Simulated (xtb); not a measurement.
H₉PSi₃, charge +1, doublet, at a GFN2-xTB geometry (a state made from the parent by changing its charge; the spin is typed, not shown lowest); GFN2-xTB run with xtb.

This input is right and runs as meant.

Input for xtb:
```
$ xtb mol.xyz --gfn 2 --chrg 1 --uhf 1 --json

# file mol.xyz
13

Si    -0.76269209     1.81264430    -1.17752802
P      0.00471359    -0.00497380    -0.01293666
Si     2.25368306    -0.34757417     0.26066513
Si    -1.49382621    -1.46128209     0.92595130
H      0.46636718     2.48448747    -1.58733297
H     -1.56421063     2.52973589    -0.18929405
H     -1.53400354     1.21340005    -2.26357662
H      2.84356753     0.48195750    -0.78533161
H      2.39598724    -1.78812083     0.06958047
H      2.50046027     0.11265064     1.62515535
H     -0.71985620    -2.69107204     1.06320692
H     -2.57454756    -1.50552230    -0.05453140
H     -1.84477451    -0.81594199     2.18893598
```

It converges to -11.87426 Eh.

Edit:
```diff
-Si    -0.76269209     1.81264430    -1.17752802
-P      0.00471359    -0.00497380    -0.01293666
-Si     2.25368306    -0.34757417     0.26066513
-Si    -1.49382621    -1.46128209     0.92595130
-H      0.46636718     2.48448747    -1.58733297
-H     -1.56421063     2.52973589    -0.18929405
-H     -1.53400354     1.21340005    -2.26357662
-H      2.84356753     0.48195750    -0.78533161
-H      2.39598724    -1.78812083     0.06958047
-H      2.50046027     0.11265064     1.62515535
-H     -0.71985620    -2.69107204     1.06320692
-H     -2.57454756    -1.50552230    -0.05453140
-H     -1.84477451    -0.81594199     2.18893598
+Si   -1.44127917    3.42540129   -2.22520546
+P     0.00890739   -0.00939912   -0.02444674
+Si    4.25884376   -0.65681999    0.49258571
+Si   -2.82292241   -2.76142294    1.74979436
+H     0.88130624    4.69500088   -2.99962458
+H    -2.95592969    4.78050800   -0.35771391
+H    -2.89884656    2.29299377   -4.27753987
+H     5.37356385    0.91076768   -1.48406166
+H     4.52775968   -3.37905865    0.13148803
+H     4.72518510    0.21287886    3.07109852
+H    -1.36033107   -5.08538914    2.00916989
+H    -4.86518978   -2.84502482   -0.10304941
+H    -3.48611859   -1.54190689    4.13648951
```

Problem. Predict the outcome of the edited job.

Solution. Coordinates in bohr were typed where the program reads ångström. The run ends without an error, but with the wrong result: -10.76024 Eh against -11.87426 Eh for the correct input (699.1 kcal/mol). Signs: gap 0.01 eV in place of 3.28 eV; gradient norm 0.094 Eh/bohr in place of 0.000 Eh/bohr.

Edit:
```diff
 # file mol.xyz
-13
+14
```

Problem. What happens when this is run?

Solution. The first line of the XYZ file counts one atom too many. The program stops before any SCF cycle: `-1- Error: Atom number missmatch in xyz file`.

Edit:
```diff
-H     -0.71985620    -2.69107204     1.06320692
+H    -0,71985620   -2.69107204    1.06320692
```

Problem. Predict the outcome of the edited job.

Solution. A coordinate of atom 11 has a decimal comma. The run ends without an error, but with the wrong result: -11.83771 Eh against -11.87426 Eh for the correct input (22.93 kcal/mol). Signs: gap 2.75 eV in place of 3.28 eV; gradient norm 0.071 Eh/bohr in place of 0.000 Eh/bohr.

Edit:
```diff
 # file mol.xyz
-13
+12
```

Problem. What happens when this is run?

Solution. The first line of the XYZ file counts one atom too few. The run ends without an error, but with the wrong result: -11.34611 Eh against -11.87426 Eh for the correct input (331.4 kcal/mol). Signs: gap 0.96 eV in place of 3.28 eV; gradient norm 0.064 Eh/bohr in place of 0.000 Eh/bohr.
